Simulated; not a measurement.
Q: Species: Lr XIII. Configuration: [Rn] 5f5. All-electron calculation, Dirac Kohn-Sham, PBE, spin-unpolarised, spherical densities, finite nucleus; open shells fill j = l - 1/2 first; Fermi nuclear charge, rms radius 5.95 fm (estimated from 0.836 A^(1/3) + 0.57 fm). Program: a radial shooting solver on a logarithmic mesh with Libxc functionals. Some entries of the table are withheld. Estimate them.

orbital,occ.,eigenvalue (eV),<r^2> (bohr^2),<1/r> (bohr^-1)
1s1/2,2,-153491.8,0.0001871,(1)
2s1/2,2,-30183.01,0.002700,39.72
2p1/2,2,-29284.44,0.001800,39.87
2p3/2,4,-22455.64,0.002953,26.01
3s1/2,2,-8066.768,0.01760,14.21
3p1/2,2,-7642.081,0.01557,14.16
3p3/2,4,-6022.880,0.02156,10.47
3d3/2,4,-5356.285,0.01594,10.38
3d5/2,6,-5052.908,0.01750,9.734
4s1/2,2,-2362.508,0.07975,6.096
4p1/2,2,-2161.873,0.07825,5.998
4p3/2,4,-1715.608,0.1033,4.737
4d3/2,4,-1400.237,0.09976,(2)
4d5/2,6,-1322.410,0.1072,(3)
4f5/2,6,-907.5657,0.09515,4.112
4f7/2,8,-885.5051,0.09852,4.027
5s1/2,2,(4),0.3165,2.805
5p1/2,2,-649.0571,(5),2.700
5p3/2,4,-527.0890,(6),2.226
5d3/2,4,-400.4413,0.4977,2.034
5d5/2,6,-381.6520,0.5327,1.947
6s1/2,2,-273.3065,1.210,1.331
6p1/2,2,-241.4802,(7),1.249
5f5/2,5,-233.6317,0.7330,1.614
5f7/2,0,-229.7474,0.7560,1.585
6p3/2,4,-209.7982,(8),1.069
6d3/2,0,-165.3933,2.202,0.9351
6d5/2,0,-160.8504,2.325,0.9060
7s1/2,0,-139.3813,3.852,0.7259

A: 
(1) 1s1/2 <1/r> (bohr^-1): 152.6
(2) 4d3/2 <1/r> (bohr^-1): 4.567
(3) 4d5/2 <1/r> (bohr^-1): 4.340
(4) 5s1/2 eigenvalue (eV): -734.4433
(5) 5p1/2 <r^2> (bohr^2): 0.3330
(6) 5p3/2 <r^2> (bohr^2): 0.4329
(7) 6p1/2 <r^2> (bohr^2): 1.350
(8) 6p3/2 <r^2> (bohr^2): 1.715

Cost: the calculation behind this needed 0.2 s of wall time on one thread (processor not recorded).
